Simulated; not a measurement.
The numbers below are computed, except where a source is named.
Ionisation ladder of tellurium, from Te to Te21+. Each ion is in the ground configuration listed by NIST, and IE = E(next ion) - E(this ion). Code: a radial shooting solver on a logarithmic mesh with Libxc functionals. Model: scalar-relativistic Kohn-Sham, r2SCAN, spin-polarised, spherical densities, finite nucleus; open shells are filled with parallel spins first (spin-orbit coupling, left out, can overturn this in heavy ions); meta-GGA in the generalised Kohn-Sham scheme; Fermi nuclear charge, rms radius 4.7423 fm.

| species | configuration | IE, Delta-SCF (eV) | -e(HOMO) (eV) | HOMO | IE, NIST (eV) | kind | error (eV) |
|---|---|---|---|---|---|---|---|
| Te | [Kr] 4d10 5s2 5p4 | 8.402 | 5.158 | 5p down | 9.010 | exp. | -0.607 |
| Te+ | [Kr] 4d10 5s2 5p3 | 19.152 | 14.984 | 5p up | 18.6 | exp. | +0.552 |
| Te2+ | [Kr] 4d10 5s2 5p2 | 27.800 | 23.416 | 5p up | 27.84 | exp. | -0.040 |
| Te3+ | [Kr] 4d10 5s2 5p1 | 36.657 | 32.238 | 5p up | 37.416 | exp. | -0.759 |
| Te4+ | [Kr] 4d10 5s2 | 58.168 | 53.325 | 5s | 59 | exp. | -1.132 |
| Te5+ | [Kr] 4d10 5s1 | 70.772 | 65.755 | 5s up | 69 | theory | +1.672 |
| Te6+ | [Kr] 4d10 | 125.03 | 114.52 | 4d | 124.2 | exp. | +0.8 |
| Te7+ | [Kr] 4d9 | 146.61 | 135.73 | 4d down | 143 | theory | +3.6 |
| Te8+ | [Kr] 4d8 | 168.87 | 157.67 | 4d down | 167 | theory | +1.9 |
| Te9+ | [Kr] 4d7 | 191.72 | 180.25 | 4d down | 191 | theory | +0.6 |
| Te10+ | [Kr] 4d6 | 215.05 | 203.37 | 4d down | 215 | theory | 0.0 |
| Te11+ | [Kr] 4d5 | 248.70 | 236.12 | 4d up | 245 | theory | +3.7 |
| Te12+ | [Kr] 4d4 | 274.36 | 261.51 | 4d up | 272 | theory | +2.4 |
| Te13+ | [Kr] 4d3 | 300.56 | 287.45 | 4d up | 299 | theory | +1.6 |
| Te14+ | [Kr] 4d2 | 327.22 | 313.89 | 4d up | 328 | theory | -0.8 |
| Te15+ | [Kr] 4d1 | 354.27 | 340.77 | 4d up | 354 | theory | +0.3 |
| Te16+ | [Kr] | 467.14 | 452.83 | 4p | 461 | theory | +6.1 |
| Te17+ | [Ar] 3d10 4s2 4p5 | 495.96 | 481.77 | 4p down | 491 | theory | +5.0 |
| Te18+ | [Ar] 3d10 4s2 4p4 | 524.16 | 510.37 | 4p down | 522 | theory | +2.2 |
| Te19+ | [Ar] 3d10 4s2 4p3 | 564.82 | 549.77 | 4p up | 555 | theory | +9.8 |
| Te20+ | [Ar] 3d10 4s2 4p2 | 595.11 | 580.21 | 4p up | 599 | theory | -3.9 |
| Te21+ | [Ar] 3d10 4s2 4p1 | 624.71 | 610.25 | 4p up | 633 | theory | -8.3 |

Reference values: NIST Atomic Spectra Database (exp. = measured, semi-emp. = semi-empirical, theory = theoretical value adopted there). Errors are taken from the NIST values before rounding. The ionisation energy per charge of the ion left behind rises most, in proportion, at Te6+ ([Kr] 4d10), from 11.795 to 17.861 eV. Against the entries that are not theoretical the mean signed error is -1.2 % and the largest -6.7 %. Open shells are spherical and high-spin; term and fine-structure splittings are not resolved. Spin-orbit splitting is averaged out at the scalar-relativistic level.

Time and hardware: 23 timed runs behind this needed 0.14 to 0.22 s of wall time each (median 0.18 s), on one thread (processor not recorded).
